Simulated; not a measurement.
Values are calculated unless marked as measured or tabulated.
Problem. The mean radii <r> (bohr) of the occupied orbitals of an atom or ion are listed with their occupations. Level of theory: non-relativistic Kohn-Sham, LB94 model potential, spin-polarised, spherical densities, point nucleus (a radial shooting solver on a logarithmic mesh with Libxc functionals).

| orbital | occ. | <r> |
|---|---|---|
| 1s down | 1 | 0.01698 |
| 1s up | 1 | 0.01698 |
| 2s up | 1 | 0.07114 |
| 2s down | 1 | 0.07113 |
| 2p up | 3 | 0.06000 |
| 2p down | 3 | 0.05999 |
| 3s down | 1 | 0.1755 |
| 3s up | 1 | 0.1755 |
| 3p up | 3 | 0.1664 |
| 3p down | 3 | 0.1665 |
| 3d up | 5 | 0.1444 |
| 3d down | 5 | 0.1444 |
| 4s up | 1 | 0.3498 |
| 4s down | 1 | 0.3497 |
| 4p up | 3 | 0.3455 |
| 4p down | 3 | 0.3455 |
| 4d up | 5 | 0.3329 |
| 4d down | 2 | 0.3326 |

Name the element and its charge. Open shells, if any, are filled with parallel spins first.

Solution. Z = 89, actinium, charge +46: Ac46+ in [Kr] 4d7. The 1s radius gives Z: for a bare nucleus <r> = 1.5/Z, 0.01685 bohr for Z = 89, and screening makes it slightly larger (0.01698 here). The occupations add up to 43, and the charge is Z minus that.

Cost: the run behind this took 0.14 s of wall time on one thread (processor not recorded).
